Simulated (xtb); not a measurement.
The xtb input:
```
$ xtb mol.xyz --gfn 2 --chrg 1 --uhf 4 --json

# file mol.xyz
3

N     -0.00000000    -0.00000000    -1.07058933
P      0.00000000     0.00000000     0.38043653
H      0.00000000     0.00000000     1.78757733
```

Problem. What does this run give for the partial charges in atom order, total energy?

Solution. 
| Item | Value |
|---|---|
| partial charges in atom order | N1 0.36, P2 0.14, H3 0.51 |
| total energy | -5.0210 Eh |

`--uhf 4` asks for a quintet, an excited state of this ion, whose ground state is a closed-shell singlet. The geometry isn't relaxed for the quintet, and one electron is smeared over three nearly degenerate orbitals.
